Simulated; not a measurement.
Results of a calculation; reference values are marked as such.
Pt V, 74 electrons, occupied as [Xe] 4f14 5d4 6p2 (not the ground configuration).

Level of theory: scalar-relativistic Kohn-Sham, SCAN, spin-polarised, spherical densities, finite nucleus; open shells are filled with parallel spins first (spin-orbit coupling, left out, can overturn this in heavy ions); meta-GGA in the generalised Kohn-Sham scheme; Fermi nuclear charge, rms radius 5.427 fm (a radial shooting solver on a logarithmic mesh with Libxc functionals).

Energy parts (eV):
| part | energy |
|---|---|
| total | -500882.87 |
| kinetic | 558404.89 |
| electron-nucleus | -1239873.83 |
| Hartree | 190203.24 |
| exchange-correlation | -9617.17 |

Orbitals (lengths in bohr, moments of r in powers of bohr):
orbital  occ.  eigenvalue (eV)      <r^2>      <r>   <1/r>
1s up       1        -78557.67  0.0004063  0.01715   93.92
1s down     1        -78557.61  0.0004063  0.01715   93.92
2s up       1        -13882.09   0.006198  0.07232   22.04
2s down     1        -13881.80   0.006198  0.07232   22.04
2p up       3        -12037.55   0.005201  0.06522   19.67
2p down     3        -12037.24   0.005201  0.06522   19.67
3s up       1        -3322.133    0.03996   0.1869   8.175
3s down     1        -3321.998    0.03996   0.1869   8.174
3p up       3        -2781.812    0.04102   0.1881   7.470
3p down     3        -2781.638    0.04102   0.1881   7.470
3d up       5        -2194.455    0.03405   0.1705   7.028
3d down     5        -2194.153    0.03405   0.1705   7.028
4s up       1        -770.1525     0.1941   0.4148   3.490
4s down     1        -769.6083     0.1941   0.4149   3.489
4p up       3        -592.1043     0.2215   0.4414   3.159
4p down     3        -591.5896     0.2213   0.4414   3.159
4d up       5        -375.0453     0.2533   0.4681   2.827
4d down     5        -374.4137     0.2527   0.4677   2.828
5s up       1        -167.3417     0.9959   0.9435   1.426
5s down     1        -163.8115     0.9851   0.9384   1.436
4f up       7        -134.8108     0.3226   0.5151   2.391
4f down     7        -133.8939     0.3176   0.5119   2.400
5p up       3        -119.7319      1.293    1.072   1.231
5p down     3        -115.5784      1.267    1.062   1.244
5d up       4         -63.5498      2.154    1.374  0.9413
6p up       2         -38.1628      6.739    2.460  0.5237

The highest occupied level is 6p up at -38.163 eV. Spin moment in Bohr magnetons: 6. The electron density at the nucleus is 2.116e+06 e/bohr^3 (large components only).

Empty levels of this run are not shown, since the potential may be unsettled where no density lies.

Run time: the run behind this needed 0.27 s of wall time on one thread (processor not recorded).
